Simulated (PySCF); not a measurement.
A survey of $^{19}$F NMR shifts

Computed data (PySCF 2.14): geometry from GFN2-xTB, shielding tensors at PBE0/pcSseg-1 (GIAO). A single conformation, no solvent, rapidly exchanging positions averaged, non-relativistic.

Shieldings were converted by a linear fit to measured shifts: $^{19}$F: δ = 146.13 − 0.903σ +14.6 on sp3 carbon (rms 6.0 ppm, 223 shifts, 7.0 ppm with the 5 outliers that the fit left out vs CFCl3, solution or neat liquid). A few per cent of atoms miss by over 2 rms, more outside the fitted compound classes.

(1) Give the $^{19}$F shifts of `C=C(C)C1=C[C@@H](F)COC1`.

(2) Order these by $^{19}$F shift, lowest first.
A. C[C@@H]1C[C@H](F)[C@@H]2C[C@@H]21
B. C#CCN[Si@H](N)C(F)(F)F
C. C=CC1(C(=O)F)CCCC1
D. C=C(F)C1CCCC1
E. C#CC(C)(C)CCF
F. C=CCC1(CF)CC1

Results:

(1) 
| compound | environment | δ (ppm) |
| --- | --- | --- |
| C=C(C)C1=C[C@@H](F)COC1 | fluorine on an sp3 carbon | -198.3 |

(2) F (-234.9 ppm, fluorine on an sp3 carbon), E (-225.5 ppm, fluorine on an sp3 carbon), A (-185.2 ppm, fluorine on an sp3 carbon), D (-112.2 ppm, vinylic fluorine), B (-69.0 ppm, fluorine of a CF3 group), C (10.6 ppm, fluorine bonded to C).

Time and hardware: 7 timed runs behind this (PBE0/pcSseg-1 NMR shielding; inputs of 17 to 21 atoms) took 26 to 73 s of wall time each (median 51 s), on one thread of various Arm Neoverse and Intel Xeon processors. The hosts were shared, so the times are rough.
